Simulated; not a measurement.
Species: Og. Configuration: [Rn] 5f14 6d10 7s2 7p6 (a chosen configuration; the ground configuration is not known). Calculated with a radial shooting solver on a logarithmic mesh with Libxc functionals: Dirac Kohn-Sham, PBE, spin-unpolarised, spherical densities, finite nucleus; Fermi nuclear charge, rms radius 6.14 fm (estimated from 0.836 A^(1/3) + 0.57 fm). Some entries of the table are withheld. Estimate them.

orbital  occ.  eigenvalue (eV)  r(max) (bohr)
1s1/2       2              (1)       0.004508
2s1/2       2        -46272.02        0.03106
2p1/2       2        -45389.36        0.01922
2p3/2       4        -30614.74        0.03246
3s1/2       2        -12565.55        0.09047
3p1/2       2        -12072.57        0.08143
3p3/2       4        -8466.440         0.1069
3d3/2       4        -7633.820        0.08035
3d5/2       6        -7064.146        0.08634
4s1/2       2        -3698.436         0.2010
4p1/2       2        -3442.598         0.1945
4p3/2       4        -2396.704         0.2405
4d3/2       4        -1986.457         0.2265
4d5/2       6        -1828.632         0.2378
4f5/2       6        -1292.782         0.1928
4f7/2       8        -1245.552         0.1975
5s1/2       2        -1021.462         0.3980
5p1/2       2        -901.5840            (2)
5p3/2       4        -590.3730            (3)
5d3/2       4        -412.6060         0.4949
5d5/2       6        -370.4956         0.5173
6s1/2       2        -218.1422         0.7706
6p1/2       2              (4)         0.7984
5f5/2       6        -157.1090         0.5416
5f7/2       8        -147.3183         0.5531
6p3/2       4              (5)         0.9831
6d3/2       4         -39.1676            (6)
6d5/2       6         -32.2196            (7)
7s1/2       2         -26.9881          1.628
7p1/2       2         -14.6305          1.810
7p3/2       4          -5.4939          2.456

Answer. 
(1) 1s1/2 eigenvalue (eV): -221553.1
(2) 5p1/2 r(max) (bohr): 0.3989
(3) 5p3/2 r(max) (bohr): 0.4832
(4) 6p1/2 eigenvalue (eV): -170.9634
(5) 6p3/2 eigenvalue (eV): -96.5754
(6) 6d3/2 r(max) (bohr): 1.118
(7) 6d5/2 r(max) (bohr): 1.180

Run time: the run behind this took 0.29 s of wall time on one thread (processor not recorded).
